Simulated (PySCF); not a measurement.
Computed vibrations of [Ce(Cp)2]+

[Ce(Cp)2]+ (singlet in the valence; each metal's 4f electrons, 1 of them, lie in its core potential, out of spins and levels). PySCF 2.14.0, RKS PBE, Ce lcecp-1-SVP with ECP47, C def2-SVP, H def2-SVP; non-relativistic Hamiltonian with scalar-relativistic core potentials where named; density fitting; no spin-orbit coupling. Central differences of gradients.

```xyz
21

Ce    0.0000    0.0000    0.0000
C     0.0000    1.2156    2.4906
C    -1.1561    0.3756    2.4906
C    -0.7145   -0.9834    2.4906
C     0.7145   -0.9834    2.4906
C     1.1561    0.3756    2.4906
H     0.0000    2.3138    2.5524
H    -2.2006    0.7150    2.5524
H    -1.3600   -1.8719    2.5524
H     1.3600   -1.8719    2.5524
H     2.2006    0.7150    2.5524
C     0.0000   -1.2156   -2.4906
C    -1.1561   -0.3756   -2.4906
C    -0.7145    0.9834   -2.4906
C     0.7145    0.9834   -2.4906
C     1.1561   -0.3756   -2.4906
H     0.0000   -2.3138   -2.5524
H    -2.2006   -0.7150   -2.5524
H    -1.3600    1.8719   -2.5524
H     1.3600    1.8719   -2.5524
H     2.2006   -0.7150   -2.5524
```

Run from Python with OMP_NUM_THREADS=4. Where DIIS fails, smearing, a level shift and second-order steps follow.
It took 4.7 min on 4 threads of Intel(R) Xeon(R) Processor (shared host).

(1) What are the harmonic wavenumbers and infrared intensities?

(2) Is this a minimum?

An lcecp potential fixes the number of 4f electrons, so in runs with it no electron can move into or out of that shell.

## Answers

(1) Modes are labelled in D5d; negative numbers are unstable modes, those under 60 cm⁻¹ near the noise; a finer grid moves soft modes by up to 10 cm⁻¹.
```tsv
cm⁻¹	km/mol	symmetry
-74	–	e1u
-74	–	e1u
-27	–	a1u
220	0.0	e1u
220	0.0	e1u
235	0.0	a1g
245	0.0	e1g
245	0.0	e1g
295	93.6	a2u
582	0.0	e2u
582	0.0	e2u
594	0.0	e2g
594	0.0	e2g
787	341.8	a2u
789	0.0	a1g
793	10.2	e1u
793	10.2	e1u
793	0.0	e1g
793	0.0	e1g
814	0.0	e2u
814	0.0	e2u
817	0.0	e2g
817	0.0	e2g
880	0.0	e2u
880	0.0	e2u
886	0.0	e2g
886	0.0	e2g
998	44.4	e1u
998	44.4	e1u
998	0.0	e1g
998	0.0	e1g
1039	0.0	e2u
1039	0.0	e2u
1042	0.0	e2g
1042	0.0	e2g
1120	5.9	a2u
1121	0.0	a1g
1228	0.0	a1u
1228	0.0	a2g
1371	0.0	e2u
1371	0.0	e2u
1379	0.0	e2g
1379	0.0	e2g
1424	4.8	e1u
1424	4.8	e1u
1425	0.0	e1g
1425	0.0	e1g
3142	0.0	e2u
3142	0.0	e2u
3142	0.0	e2g
3142	0.0	e2g
3156	13.7	e1u
3156	13.7	e1u
3156	0.0	e1g
3156	0.0	e1g
3166	5.8	a2u
3166	0.0	a1g
```

(2) No: 3 unstable; the lowest moves the atoms so:
```
Ce   0.02 -0.15  0.00
C   -0.02  0.16 -0.14
C   -0.02  0.16 -0.06
C   -0.02  0.16  0.10
C   -0.02  0.16  0.12
C   -0.02  0.16 -0.03
H   -0.02  0.17 -0.25
H   -0.02  0.17 -0.10
H   -0.02  0.17  0.19
H   -0.02  0.17  0.22
H   -0.02  0.17 -0.05
C   -0.02  0.16 -0.14
C   -0.02  0.16 -0.03
C   -0.02  0.16  0.12
C   -0.02  0.16  0.10
C   -0.02  0.16 -0.06
H   -0.02  0.17 -0.25
H   -0.02  0.17 -0.05
H   -0.02  0.17  0.22
H   -0.02  0.17  0.19
H   -0.02  0.17 -0.10
```
